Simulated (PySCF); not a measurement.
**Energy of Po+ (polonium, charge +1) between two integer charges**

The 6p alpha orbital of [Xe] 4f14 5d10 6s2 6p3 is emptied in steps (occupation f), with all orbitals relaxed, ending at [Xe] 4f14 5d10 6s2 6p2. All numbers are calculated (PySCF 2.14, a scalar-relativistic core potential, in aug-cc-pVTZ-PP with ECP60MDF (6s5p4d2f, 55 functions)). The exact energy is a straight line in f; departures are measured from the line between the end points of the same method.

| f | UHF (eV) | LDA (eV) | PBE (eV) | PBE0 (eV) | r2SCAN (eV) | LC-wPBE (eV) | BHandHLYP (eV) | wB97X (eV) | r2SCAN0 (eV) | BLYP (eV) |
| --- | --- | --- | --- | --- | --- | --- | --- | --- | --- | --- |
| 1 | 0.000 | 0.000 | 0.000 | 0.000 | 0.000 | 0.000 | 0.000 | 0.000 | 0.000 | 0.000 |
| 0.8 | 0.068 | -0.666 | -0.647 | -0.469 | -0.607 | -0.049 | -0.306 | -0.097 | -0.444 | -0.661 |
| 0.6 | 0.101 | -1.001 | -0.971 | -0.702 | -0.902 | -0.071 | -0.460 | -0.147 | -0.658 | -0.995 |
| 0.4 | 0.099 | -1.004 | -0.971 | -0.701 | -0.894 | -0.068 | -0.461 | -0.149 | -0.650 | -0.997 |
| 0.2 | 0.065 | -0.670 | -0.648 | -0.466 | -0.591 | -0.043 | -0.307 | -0.100 | -0.428 | -0.666 |
| 0 | 0.000 | 0.000 | 0.000 | 0.000 | 0.000 | 0.000 | 0.000 | 0.000 | 0.000 | 0.000 |

| method | E(f=0) − E(f=1) (eV) | −ε at f=1 (eV) | −ε at f=0.4 (eV) |
| --- | --- | --- | --- |
| UHF | 17.474 | 17.905 | 17.385 |
| LDA | 18.046 | 13.901 | 18.874 |
| PBE | 17.839 | 13.804 | 18.648 |
| PBE0 | 17.941 | 15.010 | 18.533 |
| r2SCAN | 18.071 | 14.252 | 18.856 |
| LC-wPBE | 17.993 | 17.678 | 18.066 |
| BHandHLYP | 17.805 | 15.893 | 18.186 |
| wB97X | 17.585 | 16.990 | 17.700 |
| r2SCAN0 | 18.129 | 15.329 | 18.711 |
| BLYP | 17.614 | 13.495 | 18.436 |

Orbital energy along the path (eV):

```json
{"f": "1", "UHF": "-17.905", "LDA": "-13.901", "PBE": "-13.804", "PBE0": "-15.010", "r2SCAN": "-14.252", "LC-wPBE": "-17.678", "BHandHLYP": "-15.893", "wB97X": "-16.990", "r2SCAN0": "-15.329", "BLYP": "-13.495"}
{"f": "0.8", "UHF": "-17.724", "LDA": "-15.539", "PBE": "-15.409", "PBE0": "-16.186", "r2SCAN": "-15.819", "LC-wPBE": "-17.816", "BHandHLYP": "-16.655", "wB97X": "-17.217", "r2SCAN0": "-16.487", "BLYP": "-15.124"}
{"f": "0.6", "UHF": "-17.551", "LDA": "-17.198", "PBE": "-17.026", "PBE0": "-17.362", "r2SCAN": "-17.362", "LC-wPBE": "-17.946", "BHandHLYP": "-17.419", "wB97X": "-17.452", "r2SCAN0": "-17.622", "BLYP": "-16.773"}
{"f": "0.4", "UHF": "-17.385", "LDA": "-18.874", "PBE": "-18.648", "PBE0": "-18.533", "r2SCAN": "-18.856", "LC-wPBE": "-18.066", "BHandHLYP": "-18.186", "wB97X": "-17.700", "r2SCAN0": "-18.711", "BLYP": "-18.436"}
{"f": "0.2", "UHF": "-17.225", "LDA": "-20.556", "PBE": "-20.268", "PBE0": "-19.695", "r2SCAN": "-20.308", "LC-wPBE": "-18.167", "BHandHLYP": "-18.956", "wB97X": "-17.958", "r2SCAN0": "-19.757", "BLYP": "-20.106"}
{"f": "0", "UHF": "-17.071", "LDA": "-22.232", "PBE": "-21.885", "PBE0": "-20.846", "r2SCAN": "-21.741", "LC-wPBE": "-18.246", "BHandHLYP": "-19.732", "wB97X": "-18.212", "r2SCAN0": "-20.781", "BLYP": "-21.778"}
```

Reference removal energy between the ground levels: 19.3 ± 1.7 eV (semi-empirical (NIST evaluation); NIST Atomic Spectra Database, ionization energies). The calculation has no spin-orbit coupling. UHF lacks correlation.
